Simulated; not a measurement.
Sc+, configuration [Ar] 3d1 4s1. Method: scalar-relativistic Kohn-Sham, RPBE, spin-polarised, spherical densities, finite nucleus; open shells are filled with parallel spins first; Fermi nuclear charge, rms radius 3.5459 fm; computed with a radial shooting solver on a logarithmic mesh with Libxc functionals.

Normalised radial functions P(r) = r R(r), r in bohr:

```
   r/bohr * 3s up, o 3s down, + 3d down (the largest magnitude, 1.06, reaches the edge; | marks zero, & curves that meet)
 0.004164                             + &
 0.005466                             +  &
 0.007175                             +  &
 0.009417                             +   &
  0.01246                             +    &
  0.01636                             +     &
  0.02147                             +      &
  0.02818                             +       &
  0.03728                             +       &
  0.04894                             +      &
  0.06423                             +    &
  0.08431                             + &
   0.1116                          &  |+
   0.1464                     &       | +
   0.1922                &            |  +
   0.2523               &             |    +
   0.3338                    &        |      +
   0.4381                             | &       +
   0.5751                             |             +&
   0.7549                             |                +       &
   0.9988                             |                  +       &
    1.311                             |                 +  &
    1.721                             |           &   +
    2.259                             |    &       +
    2.989                             |&       +
    3.923                             &    +
    5.149                             & +
    6.758                             &+
    8.942                             &
    11.74                             &
```

3s up: eigenvalue -62.473 eV, 2 radial nodes at r = 0.0960, 0.424 bohr, <r> = 1.08 bohr, 90 % of the charge inside 1.61 bohr. 3s down: eigenvalue -61.530 eV, 2 radial nodes at r = 0.0960, 0.424 bohr, <r> = 1.07 bohr, 90 % of the charge inside 1.61 bohr. 3d down (empty): eigenvalue -9.250 eV, 0 radial nodes, <r> = 1.67 bohr, 90 % of the charge inside 2.90 bohr.

The run behind this needed 0.21 s of wall time on one thread of AMD EPYC 7R43. The host was shared with other jobs, which can slow a run.
